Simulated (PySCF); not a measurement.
C6H5O, SMILES Oc1c[c]ccc1, multiplicity 2. Atoms are numbered in the order given.

```xyz
12

O      0.0264    -2.2846     0.0000
C     -0.0045    -0.9250     0.0000
C     -1.2753    -0.2952     0.0000
C     -1.2770     1.0843     0.0000
C     -0.1715     1.9195     0.0000
C      1.0808     1.2674     0.0000
C      1.1646    -0.1332     0.0000
H      0.9584    -2.5724     0.0000
H     -2.1859    -0.9140     0.0000
H     -0.2439     3.0174     0.0000
H      2.0070     1.8645     0.0000
H      2.1511    -0.6252     0.0000
```
Charge 0, spin multiplicity 2.

Coordinates come from a PBE-D3(BJ)/def2-SVP optimisation. The isomer is the one that the SMILES or the coordinates give; other isomers of the formula were not compared. One conformer was computed; it need not be the lowest.

Two levels are set side by side: PBE/pcH-1 (PySCF) and B3LYP/pcH-1 (PySCF). Contact hyperfine couplings, same geometry. Differences are taken from unrounded values.

| quantity | B3LYP | PBE | PBE minus B3LYP |
|---|---|---|---|
| A(iso) of 17O, atom O1 (MHz) | -10.7 | -12.3 | -1.6 |
| A(iso) of 13C, atom C2 (MHz) | 66.2 | 64.7 | -1.4 |
| A(iso) of 13C, atom C3 (MHz) | 17.7 | 17.6 | -0.1 |
| A(iso) of 13C, atom C4 (MHz) | 397.1 | 372.7 | -24.3 |
| A(iso) of 13C, atom C5 (MHz) | 12.6 | 12.3 | -0.3 |
| A(iso) of 13C, atom C6 (MHz) | 59.1 | 58.2 | -1.0 |
| A(iso) of 13C, atom C7 (MHz) | -7.6 | -5.9 | 1.7 |
| A(iso) of 1H, atom H8 (MHz) | 6.5 | 7.9 | 1.3 |
| A(iso) of 1H, atom H9 (MHz) | 59.9 | 61.4 | 1.5 |
| A(iso) of 1H, atom H10 (MHz) | 48.8 | 48.8 | 0.0 |
| A(iso) of 1H, atom H11 (MHz) | 20.8 | 23.4 | 2.6 |
| A(iso) of 1H, atom H12 (MHz) | 3.4 | 3.6 | 0.1 |

Rough cost on one machine, each run with all the roots and properties that it gave: B3LYP against PBE within a factor of 2.
